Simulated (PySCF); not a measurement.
Job file and geometry (Å, from GFN2-xTB) of an NMR shielding run on `C#CBN([SiH3])[SiH2]N`, C2H9BN2Si2, GIAO PBE0/pcSseg-1 NMR shielding, non-relativistic, gas phase in PySCF; density fitting, a coarse starting grid and PySCF grid level 2 are the driver's defaults:

```
$ OMP_NUM_THREADS=1 python probes_run.py task.json out

{"job": {"kind": "nmr", "xc": "PBE0", "basis": "pcSseg-1"}, "charge": 0, "multiplicity": 1}
C      3.358530     0.702495     0.897075
C      2.175347     0.784334     0.686615
B      0.686442     0.908284     0.422264
N     -0.110219    -0.242985     0.250261
Si     0.635519    -1.830646     0.352449
Si    -1.841867    -0.135473    -0.068427
N     -2.519381     1.443118    -0.119737
H      4.392635     0.633182     1.081612
H      0.204933     1.980598     0.362270
H      1.163017    -2.018320     1.705433
H     -0.424492    -2.803567     0.076962
H      1.690129    -1.924878    -0.657782
H     -2.065667    -0.695910    -1.400709
H     -2.528160    -0.814976     1.029246
H     -2.203390     2.073757    -0.838846
H     -2.620973     1.949930     0.744870
```

Task: What does the program print?

Result: 
```
coarse grid: 14216 points
cycle   1  E = -794.3331382446  dE =  6.148e-01  |g| = 5.943e-01  |ddm| = 3.647e+00
cycle   2  E = -794.2675653960  dE =  6.557e-02  |g| = 7.996e-01  |ddm| = 1.169e+00
cycle   3  E = -794.4063189459  dE = -1.388e-01  |g| = 1.645e-01  |ddm| = 7.063e-01
cycle   4  E = -794.4123809516  dE = -6.062e-03  |g| = 6.135e-02  |ddm| = 1.549e-01
cycle   5  E = -794.4132371020  dE = -8.562e-04  |g| = 2.020e-02  |ddm| = 5.355e-02
cycle   6  E = -794.4133339887  dE = -9.689e-05  |g| = 5.336e-03  |ddm| = 1.963e-02
cycle   7  E = -794.4133397778  dE = -5.789e-06  |g| = 1.827e-03  |ddm| = 4.803e-03
final grid: 127808 points
cycle   8  E = -794.4477464444  dE = -2.455e-05  |g| = 7.871e-03  |ddm| = 2.613e-02
cycle   9  E = -794.4477339664  dE =  1.248e-05  |g| = 1.100e-02  |ddm| = 1.406e-02
cycle  10  E = -794.4477592372  dE = -2.527e-05  |g| = 1.493e-03  |ddm| = 8.138e-03
cycle  11  E = -794.4477597207  dE = -4.835e-07  |g| = 5.691e-04  |ddm| = 1.332e-03
cycle  12  E = -794.4477598021  dE = -8.147e-08  |g| = 1.019e-04  |ddm| = 4.738e-04
cycle  13  E = -794.4477598048  dE = -2.715e-09  |g| = 2.015e-05  |ddm| = 1.182e-04
cycle  14  E = -794.4477598049  dE = -1.035e-10  |g| = 4.988e-06  |ddm| = 2.736e-05
converged SCF energy = -794.4477598049

GIAO shielding tensors (ppm)
atom      isotropic    diamagn.    paramagn.     s11        s22        s33       span
  0 C       72.320     262.687    -190.367     10.689     15.829    190.442    179.753
  1 C       92.073     258.456    -166.383    -11.168     -5.516    292.903    304.071
  2 B       65.454     197.040    -131.586     26.543     48.428    121.391     94.848
  3 N      136.678     333.212    -196.534     10.846    140.403    258.785    247.939
  4 Si     410.010     880.381    -470.371    377.294    398.977    453.760     76.467
  5 Si     381.808     880.120    -498.312    333.179    391.559    420.686     87.507
  6 N      239.818     319.425     -79.606    228.972    241.850    248.633     19.661
  7 H       28.472      34.026      -5.554     24.620     25.311     35.486     10.866
  8 H       26.603      32.219      -5.616     23.672     26.105     30.032      6.360
  9 H       26.847      29.634      -2.786     23.634     25.177     31.732      8.098
 10 H       27.223      29.619      -2.396     23.614     26.633     31.421      7.807
 11 H       26.781      30.064      -3.282     23.454     25.423     31.468      8.014
 12 H       26.753      29.892      -3.139     22.195     26.261     31.802      9.607
 13 H       26.800      29.422      -2.621     22.338     26.268     31.795      9.458
 14 H       30.776      31.732      -0.955     24.322     26.684     41.323     17.001
 15 H       30.735      30.783      -0.048     24.515     26.248     41.441     16.926
```

Size and cost of the density-fitted run: 178 basis functions, 58 s wall time on 1 thread of an Arm Neoverse N1, shared host; peak memory 0.95 GiB.
